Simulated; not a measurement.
Reaction (substitution at a C–C bond): `[SiH3]CCS` + NH₃ → `NC[SiH3]` + CH₃SH

Isolated molecules relaxed with PBE0-D4/def2-TZVP; ΔE leaves out vibrations. CCSD(T)/CBS is the MP2 limit (def2-TZVPP, def2-QZVPP) plus CCSD(T) − MP2 in def2-TZVPP, frozen cores. This one scheme is used for every species. Functionals use def2-TZVPP. HSE06 is defined as in plane-wave codes. One conformer a species, not always the lowest.

| level | ΔE (kJ/mol) | difference from CCSD(T)/CBS |
| --- | --- | --- |
| BLYP-D4 | 46.8 | -6.9 |
| B97M-V | 51.2 | -2.5 |
| HSE06-D4 | 49.3 | -4.4 |
| ωB97X-V | 46.5 | -7.2 |
| B2PLYP | 46.9 | -6.8 |
| PBE | 45.2 | -8.5 |
| revPBE | 42.9 | -10.8 |
| r2SCANh | 49.2 | -4.5 |
| r2SCAN0 | 49.0 | -4.7 |
| MP2/def2-QZVPP | 58.0 | 4.3 |
| CCSD(T)/CBS | 53.7 | 0 |

Largest T1 diagnostic among the species: 0.010.

Leaving LDA and LC-ωPBE aside and taking each functional with its dispersion term where it has one, the values, not all of them listed here, spread over 5.4 kJ/mol, from CAM-B3LYP-D4 to B97M-V. LDA lies +4.4 kJ/mol from PBE without D4. At CCSD(T), def2-SVP lies −7.3 kJ/mol from the extrapolated value and def2-TZVPP −1.6 kJ/mol. In def2-TZVPP, CCSD(T) changes the Hartree–Fock value by +13.4 kJ/mol (the triples alone add +2.2 kJ/mol) and MP2 changes it by +18.4 kJ/mol.

CCSD(T)/CBS has its own doubt, a few kJ/mol and more with outer-core shells, so smaller differences from it don't rank the levels.

Wall-clock times of runs on species here (4 to 12 atoms): CCSD(T)/def2-SVP single point (4 runs), 0.2 to 2.6 s each; LC-wPBE/def2-TZVPP single point (4 runs), 0.4 to 2.1 s each; PBE0-D4/def2-TZVP relaxation (4 runs), 2.4 to 18 s each; PBE0-D4/def2-TZVP vibrational analysis (4 runs), 7.5 s to 1.9 min each. They ran on 2 to 4 threads of various AMD EPYC, Arm Neoverse and Intel Xeon processors. The hosts were shared, so the times are rough. The program was a development build.
